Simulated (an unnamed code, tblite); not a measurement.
Cost and result up the ladder for GaMe2F (C₂H₆FGa) (10 atoms). The state is a singlet with charge 0. Geometry: B3LYP-D4/def2-SVP.

```
atom   x (Å)   y (Å)   z (Å)
 Ga1   0.513   0.087  -0.124
  C2   0.160   0.160   1.811
  H3  -0.140  -0.834   2.181
  H4  -0.660   0.861   2.037
  H5   1.065   0.479   2.347
  C6  -0.620  -0.240  -1.699
  H7  -1.325   0.596  -1.839
  H8  -1.215  -1.159  -1.578
  H9   0.005  -0.328  -2.600
 F10   2.217   0.378  -0.535
```

The unnamed code on 4 threads of Arm Neoverse V1 on a shared host; xTB runs through tblite. Times are rough, summed over both states, and most runs start from the orbitals of an earlier one. PBE0-D4/def2-TZVP serves as the yardstick here, not as an exact answer. The other state is a doublet.

The xTB rows come from tblite.

Raw xTB energies of ions are shifted by several eV.

```csv
level,functions,wall time,vertical IE (eV),difference from PBE0-D4/def2-TZVP (eV)
GFN2-xTB,27,-,14.09,4.01
GFN1-xTB,33,-,14.28,4.20
PBE-D4/def2-TZVP,177,4.2 s,9.78,-0.30
PBE0-D4/def2-TZVP (with forces),177,7.1 s,10.08,0.00
r2SCAN-D4/def2-TZVP,177,9.3 s,9.88,-0.20
```
